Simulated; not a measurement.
Problem. The table gives one normalised radial function P(r) = r R(r) (large component) of Fr35+ in [Kr] 4d10 4f6 (r in bohr). Method: Dirac Kohn-Sham, PBEsol, spin-unpolarised, spherical densities, point nucleus; open shells fill j = l - 1/2 first; computed with a radial shooting solver on a logarithmic mesh with Libxc functionals.

r           P
0.001417   0.3229
0.001624   0.3506
0.001845   0.3777
0.002097   0.4053
0.002384   0.4332
0.002709   0.4607
0.003079   0.4871
0.0035     0.5116
0.003977   0.5331
0.004521   0.5501
0.005138   0.5612
0.005839   0.5644
0.006637   0.5577
0.007543   0.5389
0.008573   0.5055
0.009744   0.4552
0.01107    0.3858
0.01269    0.2895
0.01442    0.1768
0.01639    0.0436
0.01863   -0.1073
0.02117   -0.2707
0.02406   -0.4380
0.02735   -0.5975
0.03108   -0.7337
0.03533   -0.8286
0.04015   -0.8628
0.04563   -0.8181
0.05186   -0.6810
0.05895   -0.4475
0.067     -0.1273
0.07614    0.2519
0.08654    0.6436
0.09915    1.0028
0.1127     1.2128
0.1281     1.2328
0.1456     1.0233
0.1654     0.5856
0.188     -0.0283
0.2137    -0.7196
0.2429    -1.3620
0.2761    -1.8336
0.3138    -2.0517
0.3566    -1.9981
0.4053    -1.7222
0.4606    -1.3193
0.5236    -0.8960
0.595     -0.5355
0.6763    -0.2786
0.7748    -0.1177
0.8806    -0.0439
1.001     -0.0135
1.138     -0.0033
1.293     -0.0006
1.469     -0.0001
1.67      0.0000
1.898     0.0000

Which n and l does it have? It may be an empty orbital.

Solution. n = 4, l = 0: the number of nodes gives n - l - 1 = 3, the rise at small r points to l (this Dirac orbital starts as r^gamma with gamma = sqrt((l + 1)^2 - (Z/c)^2) = 0.77; the j = 1/2 orbital of l + 1 starts with the same power, but with a smaller coefficient, and then steepens), and the extent must fit the shell. The curve is that of 4s1/2. 4s1/2: eigenvalue -2286.1 eV, 3 radial nodes at r = 0.0170, 0.0700, 0.187 bohr, <r> = 0.337 bohr, 90 % of the charge inside 0.481 bohr.

Timing: the run behind this needed 0.17 s on one thread (processor not recorded).
